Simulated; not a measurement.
Species: Po XXXII. Configuration: [Kr] 4d10 4f7.

Method: scalar-relativistic Kohn-Sham, BLYP, spin-polarised, spherical densities, finite nucleus; open shells are filled with parallel spins first (spin-orbit coupling, left out, can overturn this in heavy ions); Fermi nuclear charge, rms radius 5.5628 fm; computed with a radial shooting solver on a logarithmic mesh with Libxc functionals.

Energy parts (eV):
part                       energy
total                  -590629.79
kinetic                 673499.49
electron-nucleus      -1420356.78
Hartree                 166086.87
exchange-correlation     -9859.38

Orbitals (lengths in bohr, moments of r in powers of bohr; <r^-3> diverges for s and p1/2; r(max) is where P^2 peaks):
| orbital | occ. | eigenvalue (eV) | <r^2> | <r^-3> | r(max) | <1/r> |
|---|---|---|---|---|---|---|
| 1s up | 1 | -94288.09 | 0.0003356 | - | 0.009481 | 105.2 |
| 1s down | 1 | -94288.12 | 0.0003356 | - | 0.009481 | 105.2 |
| 2s up | 1 | -17891.70 | 0.005074 | - | 0.05526 | 24.73 |
| 2s down | 1 | -17891.38 | 0.005074 | - | 0.05525 | 24.73 |
| 2p up | 3 | -15425.27 | 0.004358 | 32580 | 0.04622 | 21.54 |
| 2p down | 3 | -15425.01 | 0.004357 | 32580 | 0.04622 | 21.54 |
| 3s up | 1 | -5142.693 | 0.03245 | - | 0.1558 | 9.180 |
| 3s down | 1 | -5133.931 | 0.03238 | - | 0.1556 | 9.193 |
| 3p up | 3 | -4439.337 | 0.03375 | 7666 | 0.1563 | 8.262 |
| 3p down | 3 | -4430.329 | 0.03366 | 7692 | 0.1562 | 8.275 |
| 3d up | 5 | -3744.430 | 0.02793 | 915.8 | 0.1274 | 7.736 |
| 3d down | 5 | -3737.520 | 0.02783 | 919.1 | 0.1272 | 7.748 |
| 4s up | 1 | -1940.404 | 0.1444 | - | 0.3437 | 4.119 |
| 4s down | 1 | -1927.374 | 0.1448 | - | 0.3439 | 4.108 |
| 4p up | 3 | -1699.189 | 0.1614 | 2126 | 0.3609 | 3.736 |
| 4p down | 3 | -1686.899 | 0.1620 | 2110 | 0.3612 | 3.724 |
| 4d up | 5 | -1432.341 | 0.1698 | 237.6 | 0.3610 | 3.434 |
| 4d down | 5 | -1420.180 | 0.1708 | 235.4 | 0.3615 | 3.421 |
| 4f up | 7 | -1150.811 | 0.1571 | 54.78 | 0.3096 | 3.158 |
| 4f down | 0 | -1137.073 | 0.1588 | 54.43 | 0.3107 | 3.147 |

The highest occupied level is 4f up at -1150.8 eV. The electron density at the nucleus is 3.486e+06 e/bohr^3 (large components only).

The run behind this needed 0.21 s (wall time) on one thread (processor not recorded).
